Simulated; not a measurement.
All-electron atom: Fr V in [Hg] 6p3. Method: scalar-relativistic Kohn-Sham, XLYP, spin-polarised, spherical densities, finite nucleus; open shells are filled with parallel spins first (spin-orbit coupling, left out, can overturn this in heavy ions); Fermi nuclear charge, rms radius 5.6951 fm; computed with a radial shooting solver on a logarithmic mesh with Libxc functionals.

Unscreened Slater integrals over Kohn-Sham orbitals (cm^-1). They are taken over the spin-up orbitals.

integral,value
"F0(6p,6p)",98279
"F2(6p,6p)",54404
"F0(6p,6s)",105990
"G1(6p,6s)",67635
"F0(6p,5d)",118690
"F2(6p,5d)",40923
"G1(6p,5d)",13714
"G3(6p,5d)",12690
"F0(6p,5p)",121840
"F2(6p,5p)",34103
"G0(6p,5p)",6044.0
"G2(6p,5p)",8321.0
"F0(6s,6s)",117040
"F0(6s,5d)",137080
"G2(6s,5d)",26088
"F0(6s,5p)",141800
"G1(6s,5p)",12250
"F0(5d,5d)",191900
"F2(5d,5d)",101590
"F4(5d,5d)",68746
"F0(5d,5p)",208980
"F2(5d,5p)",108250
"G1(5d,5p)",133940
"G3(5d,5p)",84109
"F0(5p,5p)",232800
"F2(5p,5p)",125770

Derived for the open shells (J is the average intra-shell exchange parameter used in DFT+U). 6p: J = F2/5 = 10880 cm^-1.

Time and hardware: the calculation behind this took 0.4 s of wall time on one thread (processor not recorded).
